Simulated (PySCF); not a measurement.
B(H)(Cl)2(NH3) (BCl2H4N), SMILES ClBCl.N (of its parts, which are bonded in the computed structure), neutral, multiplicity 1.

The structure is a stationary point at B3LYP-D3(BJ)/def2-SVP.

These are HF/def2-TZVP (PySCF) values and carry that method's errors.

Symmetry labels are those of the subgroup Cs that the program uses (full group Cs).

Computed valence orbital energies around the gap with their symmetry:
```
orbital  symmetry  energy (eV)
-------  --------  -----------
HOMO−7         A'       -19.95
HOMO−6         A'       -15.73
HOMO−5         A'       -14.25
HOMO−4         A"       -13.75
HOMO−3         A'       -11.98
HOMO−2         A"       -11.76
HOMO−1         A"       -11.22
HOMO           A'       -11.16
LUMO           A'         2.36
LUMO+1         A"         4.07
LUMO+2         A'         4.17
LUMO+3         A'         4.93
```
